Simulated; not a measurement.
Which isomer of C2H7OSi+ gives these data?

These gas-phase data were calculated for one isomer of C2H7OSi+ at PBE-D3(BJ)/def2-SVP (harmonic, unscaled wavenumbers; equilibrium rotational constants with average atomic masses):

- rotational constants: 6.656, 5.51, 3.135 GHz
- all wavenumbers above 1500 cm⁻¹: 3711, 3106, 3102, 3059, 3053, 2971, 2965

Candidates:

(1) `CC[SiH+]O`, a singlet
(2) `C[Si+](C)O`, a singlet

Q: Assign the data to one candidate and say why.

A: Candidate (2). No mode falls between 2000 and 2380 cm⁻¹, where the Si–H stretch of (1) would stand.

The same quantities for all candidates:

|  | rotational constants (GHz) | wavenumbers above 1500 cm⁻¹ | E above the lowest, PBE-D3(BJ)/def2-SVP (kcal/mol) |
| --- | --- | --- | --- |
| (1) | 18.74, 2.847, 2.67 | 3692, 3097, 3088, 3027, 2994, 2934, 2228 | 21.4 |
| (2) | 6.656, 5.51, 3.135 | 3711, 3106, 3102, 3059, 3053, 2971, 2965 | 0.0 |

Each candidate is one conformer. Programs: an electronic-structure code.

Run times: 4 timed runs behind this (inputs of 11 atoms) took 27 to 66 s of wall time each, on 2 threads of Arm Neoverse V1. The hosts were shared, and the program was a development build.
